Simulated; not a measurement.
Polarisability of neutral berkelium, [Rn] 5f9 7s2, at imaginary frequency. Calculated with a radial shooting solver on a logarithmic mesh with Libxc functionals: scalar-relativistic Kohn-Sham, LDA (Slater exchange, VWN5 correlation), spin-unpolarised, spherical densities, finite nucleus; Fermi nuclear charge, rms radius 5.82 fm (estimated from 0.836 A^(1/3) + 0.57 fm). Response by self-consistent Sternheimer equations with the Hartree and adiabatic LDA kernel, the relativistic mass of each level held fixed and spin-orbit coupling left out.

w (hartree),alpha1(iw) (bohr^3)
0.00266,122.1
0.0143,120.9
0.0360,114.8
0.0697,98.97
0.118,74.46
0.186,49.69
0.280,31.27
0.413,19.67
0.605,12.68
0.892,8.264
1.35,5.209
2.12,3.000
3.59,1.476
6.94,0.5502
17.5,0.1210

Static values: alpha1 = 122.1 bohr^3 (18.10 angstrom^3; uncoupled 232.9). C6 = 1791, triple-dipole C9 = 153600 atomic units. One-pole (London) frequency 4 C6 / (3 alpha1^2) = 0.160 hartree, against 0.138 for minus the highest occupied eigenvalue. Recommended static value: 125 bohr^3 (Schwerdtfeger and Nagle, 2023 table).

Beside tabulated values, note that spin-unpolarised runs miss the spin-polarisation part of the exchange energy of open shells.

The calculation behind this needed 1.6 s of wall time on one thread (processor not recorded).
